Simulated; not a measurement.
Program: an electronic-structure code.

The input (input.yaml):

```yaml
crystal:
  periodic: [false, false, false]
  atoms:
    - { symbol: "N", position_ang: [-0.6702, 0.208, -1.7619] }
    - { symbol: Si, position_ang: [-0.0953, -0.8427, -0.5046] }
    - { symbol: F, position_ang: [1.2446, -1.639, -1.0903] }
    - { symbol: F, position_ang: [-1.2017, -1.9593, -0.1027] }
    - { symbol: Ge, position_ang: [0.4686, 0.3883, 1.3532] }
    - { symbol: H, position_ang: [-1.5298, 0.7793, -1.3596] }
    - { symbol: H, position_ang: [0.0517, 0.9662, -1.9494] }
    - { symbol: H, position_ang: [1.0483, -0.5354, 2.4637] }
    - { symbol: H, position_ang: [-0.7894, 1.1481, 1.9359] }
    - { symbol: H, position_ang: [1.5563, 1.4353, 1.0186] }
basis:
  gaussian: { orbitals: def2-SVP }
hamiltonian:
  xc: pbe
neb:
  order_check: false
  images: 5
  f_tol: 0.05
  max_iterations: 8
  final_atoms:
    - { symbol: "N", position_ang: [-0.6702, 0.208, -1.7619] }
    - { symbol: Si, position_ang: [-0.0953, -0.8427, -0.5046] }
    - { symbol: F, position_ang: [1.2446, -1.639, -1.0903] }
    - { symbol: F, position_ang: [-1.2017, -1.9593, -0.1027] }
    - { symbol: Ge, position_ang: [0.4686, 0.3883, 1.3532] }
    - { symbol: H, position_ang: [-1.5298, 0.7793, -1.3596] }
    - { symbol: H, position_ang: [0.0517, 0.9662, -1.9494] }
    - { symbol: H, position_ang: [1.0483, -0.5354, 2.4637] }
    - { symbol: H, position_ang: [-0.7894, 1.1481, 1.9359] }
    - { symbol: H, position_ang: [1.5563, 1.4353, 1.0186] }
  initial_path: idpp
```

Command:

```bash
$ dft run input.yaml --threads 2 --pin off --max-ram 3072MiB --backend cpu --events-out ev --progress --plain --runs-dir out
```

**Question.** What happens when this is run?

**Answer.** The input was rejected before any iteration.

```
Error: invalid value for `neb.final_atoms`: is identical to crystal.atoms — the two endpoints must differ for a path to exist
```

The PBE/def2-SVP path search behind this (10 atoms in its input) lasted 0.02 s of wall time on 2 threads of Intel Xeon Platinum 8375C (Ice Lake). The host was shared, and the program was a development build.
